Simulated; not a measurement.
C7H12CuNO⁻, that is Cu(acnac)(C2H4) with one electron more. Total charge -1; doublet. Geometry r2SCAN-D4/def2-SVP, that of the neutral singlet; atoms count from 1.

Cartesian coordinates in Å:
```
Cu -0.305 0.452 -1.402
O 0.774 1.324 -0.075
C 0.971 0.833 1.086
C 1.848 1.652 2.010
C 0.453 -0.381 1.572
C -0.392 -1.273 0.869
C -0.871 -2.498 1.613
N -0.799 -1.075 -0.373
H 1.289 1.958 2.908
H 2.715 1.065 2.352
H 2.201 2.547 1.483
H 0.723 -0.659 2.594
H -0.067 -2.930 2.227
H -1.242 -3.271 0.924
H -1.692 -2.226 2.297
H -1.402 -1.824 -0.710
C -0.291 1.591 -3.033
C -1.069 0.447 -3.234
H -0.754 2.551 -2.778
H 0.741 1.643 -3.398
H -0.668 -0.417 -3.777
H -2.163 0.491 -3.156
```

The highest occupied level of the charge -1 doublet lies above zero (up to 2.58 eV). By energy differences it is unbound by 1.04 eV (vertical, to the charge 0 singlet, at PBE0-D4/def2-TZVP) and held by the finite basis.

Q: Estimate the Mulliken populations from the PBE0/def2-TZVP orbitals of the program.

A: 
```tsv
atom	charge (e)	spin (α − β)	d electrons
Cu1	0.17	0.02	9.63
O2	-0.50	0.12	–
C3	0.29	0.38	–
C4	-0.38	-0.04	–
C5	-0.41	-0.19	–
C6	0.18	0.36	–
C7	-0.38	-0.04	–
N8	-0.41	0.16	–
H9	0.07	0.03	–
H10	0.08	0.01	–
H11	0.09	0.00	–
H12	0.03	0.01	–
H13	0.10	0.00	–
H14	0.07	0.00	–
H15	0.08	0.04	–
H16	0.15	0.00	–
C17	-0.27	0.07	–
C18	-0.31	0.06	–
H19	0.09	0.00	–
H20	0.09	0.00	–
H21	0.08	0.00	–
H22	0.09	0.00	–
```
Mulliken values and Mayer orders depend strongly on the basis.

Q: Where does the spin sit?

A: Summed by element: Cu 0.02, O 0.12, C 0.61, N 0.16, H 0.09, of 1 unpaired in all. Largest on single atoms: C3 0.38, C6 0.36, C5 -0.19.

Q: And the Mayer bond orders between bonded heavy atoms (over 0.3)?

A: Cu1–O2 0.58 (1.92 Å); Cu1–N8 0.70 (1.91 Å); Cu1–C17 0.50 (1.99 Å); Cu1–C18 0.59 (1.98 Å); O2–C3 1.36 (1.28 Å); C3–C4 0.96 (1.51 Å); C3–C5 1.37 (1.41 Å); C5–C6 1.34 (1.42 Å); C6–C7 0.94 (1.51 Å); C6–N8 1.39 (1.32 Å); C17–C18 1.32 (1.40 Å).
